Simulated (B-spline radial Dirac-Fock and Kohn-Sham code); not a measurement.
# No³⁷⁺: scattering cross sections and density moments

System: No³⁷⁺ in the configuration 1s2 2s2 2p6 3s2 3p6 3d10 4s2 4p6 4d10 4f14 5s2 5p3.

Input file task.json (cfg lists n, l and occupation; rrms is the nuclear radius in fm):

```json
{"items": [{
  "Z": 102,
  "q": 37,
  "cfg": [[1, 0, 2], [2, 0, 2], [2, 1, 6], [3, 0, 2], [3, 1, 6], [3, 2, 10], [4, 0, 2], [4, 1, 6], [4, 2, 10], [4, 3, 14], [5, 0, 2], [5, 1, 3]],
  "A": 259,
  "rrms": 5.8989,
  "do": ["scatter"],
  "s": [0.0, 0.03, 0.04, 0.05, 0.06, 0.08, 0.1, 0.13, 0.17, 0.21, 0.27, 0.34, 0.43, 0.54, 0.69, 0.87, 1.1, 1.4, 1.78, 2.25, 2.86, 3.62, 4.59],
  "pz": [0, 0.1, 0.2, 0.3, 0.4, 0.5, 0.6, 0.8, 1.0, 1.2, 1.4, 1.6, 1.8, 2.0, 2.5, 3.0, 4.0, 5.0, 7.0, 10.0, 15.0, 20.0, 30.0, 40.0, 60.0, 100.0],
  "hv_scatter": [2000, 5000, 8047.8, 10000, 20000, 50000, 100000, 1000000]
}]}
```

Command: `python xray_run.py task.json out`

Level of theory: Dirac-Fock orbitals of the configuration average with a finite nucleus; a radial B-spline solver.

- Sum of ⟨r⟩: 14.57 bohr
- Sum of ⟨r²⟩: 5.022 bohr²
- Sum of ⟨1/r⟩: 911.22 per bohr
- Langevin diamagnetic susceptibility: -3.98 × 10⁻⁶ cm³/mol
- Lamb shielding (α²/3)Σ⟨1/r⟩: 16170 ppm

Coherent scattering is the Thomson cross section weighted by f₀², without anomalous dispersion; incoherent scattering is Klein-Nishina weighted by S. The Lamb formula is the non-relativistic shielding expression. Electron correlation is left out. A dash stands where the photon energy is too low for the impulse approximation behind that column.

| hν (keV) | coherent (b) | incoherent (b) | incoherent per electron (b) |
| --- | --- | --- | --- |
| 2 | 2770 | – | – |
| 5 | 2572 | – | – |
| 8.0478 | 2267 | 3.279 | 0.0504 |
| 10 | 2053 | 4.503 | 0.0693 |
| 20 | 1169 | 10.08 | 0.155 |
| 50 | 361.6 | 19.26 | 0.296 |
| 100 | 122.7 | 23.28 | 0.358 |
| 1000 | 1.950 | 13.43 | 0.207 |

Incoherent scattering overtakes coherent scattering between 100 and 1000 keV.

Values without a named source are computed, but for edge energies of neutral atoms, which are taken from tables.
